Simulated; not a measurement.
Two structures of C3H8BF, closed shell, reached by relaxing down either side of one saddle point (PBE0-D4/def2-TZVP). Energies are electronic, without zero-point energy. Program: an electronic-structure code. Basis: def2-TZVPP and def2-QZVPP. Cores are frozen in the correlated methods. Extrapolation: Hartree–Fock as exp(−7.88 √X), correlation as X^−2.97. First:

B1  (-0.682, 0.313, -0.136)
C2  (0.744, -0.268, 0.142)
C3  (0.853, -1.777, 0.312)
C4  (-1.006, 1.829, -0.342)
H5  (-1.481, 1.981, -1.317)
F6  (-1.712, -0.538, -0.206)
H7  (1.398, 0.084, -0.669)
H8  (1.136, 0.255, 1.026)
H9  (1.882, -2.091, 0.503)
H10  (0.506, -2.301, -0.581)
H11  (0.239, -2.127, 1.144)
H12  (-0.134, 2.480, -0.277)
H13  (-1.741, 2.159, 0.401)
(Å)

Second:

| atom | x (Å) | y (Å) | z (Å) |
| --- | --- | --- | --- |
| B1 | -1.7732 | 0.9993 | 0.4912 |
| C2 | 1.0451 | -0.3557 | -0.3313 |
| C3 | 0.9904 | -1.8365 | -0.0013 |
| C4 | -1.5111 | 2.2951 | 0.0990 |
| H5 | 0.2742 | -0.0774 | -1.0560 |
| F6 | -2.0608 | -0.1914 | 0.8703 |
| H7 | 2.0065 | -0.0760 | -0.7686 |
| H8 | 0.9129 | 0.2599 | 0.5636 |
| H9 | 1.7678 | -2.1126 | 0.7148 |
| H10 | 1.1340 | -2.4477 | -0.8953 |
| H11 | 0.0281 | -2.1139 | 0.4353 |
| H12 | -0.5631 | 2.5788 | -0.3394 |
| H13 | -2.2506 | 3.0779 | 0.2177 |

Q: Which bonds change from the first to the second?

A: C₃H₈BF ([CH3][CH2][B]([CH3])[F]) → CH₂BF ([CH2][B][F]) + C₂H₆ (CC); bonds formed: C2–H5; bonds broken: B1–C2, C4–H5.

Q: Give the saddle point's structure and its height above each. (To be estimated.)

A: The calculation gives: 75.62 kcal/mol above the first and 19.33 kcal/mol above the second (CCSD(T) at an estimated basis limit (MP2 extrapolated from triple and quadruple zeta, plus CCSD(T) − MP2 in triple zeta)).
B1  (-0.860, 0.608, 0.423)
C2  (0.733, -0.135, 0.206)
C3  (0.748, -1.621, -0.104)
C4  (-1.091, 1.852, -0.254)
H5  (-0.235, 0.351, -0.671)
F6  (-1.649, -0.232, 1.116)
H7  (1.485, 0.429, -0.352)
H8  (0.958, 0.044, 1.264)
H9  (1.716, -2.059, 0.146)
H10  (0.559, -1.811, -1.164)
H11  (-0.017, -2.143, 0.471)
H12  (-0.291, 2.367, -0.777)
H13  (-2.056, 2.350, -0.304)
(Å)

No T1 diagnostic of these runs exceeds 0.012.

Labels in which every atom is bracketed show which atoms are joined, not bond orders.

For scale, one of the runs: CCSD(T)/def2-TZVPP, 267 basis functions, launched by `dft run in.yaml --threads 8 --pin off --events-out ev --progress --plain --max-ram 19148MiB`. Time: 98 s of wall clock on 8 CPU threads of an Intel Xeon Platinum 8488C; the host was shared. Peak host memory: 7.2 GiB.
